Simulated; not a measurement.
Reactions of C6H14AlCl (`C[CH](C)[Al]([Cl])[CH](C)C`).

Isolated molecules relaxed with PBE0-D4/def2-TZVP; ΔE leaves out vibrations. CCSD(T)/CBS adds triple-zeta CCSD(T) − MP2 to the extrapolated MP2 energy (def2 sets, frozen cores). DFT in def2-TZVPP. Elements past krypton have def2 core potentials. For Ga, In outer-core shells are correlated without core-valence functions, which leaves a few kJ/mol of doubt a bond. Scalar relativity is left out up to krypton. Each species was taken in one conformer, which may not be the lowest.

```
                                                                                         reaction  PBE-D4 (kcal/mol)  CCSD(T)/CBS(def2) (kcal/mol)
     `C[CH](C)[Al]([Cl])[CH](C)C` + `[NH2][InH][Cl]` → `CC(C)[NH][InH][Cl]` + `C[CH](C)[AlH][Cl]`               10.4                           9.2
                `C[CH](C)[Al]([Cl])[CH](C)C` + `CB(Cl)Cl` → `CC(C)CB(Cl)Cl` + `C[CH](C)[AlH][Cl]`                7.0                           5.2
`C[CH](C)[Al]([Cl])[CH](C)C` + `[CH3][GaH][Cl]` → `C[CH](C)[Ga]([CH3])[Cl]` + `C[CH](C)[AlH][Cl]`                0.6                          -1.1
                          `C[CH](C)[Al]([Cl])[CH](C)C` + `CCS` → `CCSC(C)C` + `C[CH](C)[AlH][Cl]`                5.6                           4.8
```

Largest T1 diagnostic: 0.014, for `[NH2][InH][Cl]`.

Wall-clock times of runs on species here: PBE0-D4/def2-TZVP vibrational analysis (7 runs), 50 s to 3.1 min each. They ran on 2 to 4 threads of various AMD EPYC, Arm Neoverse and Intel Xeon processors (where recorded), plus one NVIDIA H100 GPU for 2 of the runs. Some shared hosts and GPUs; development build.
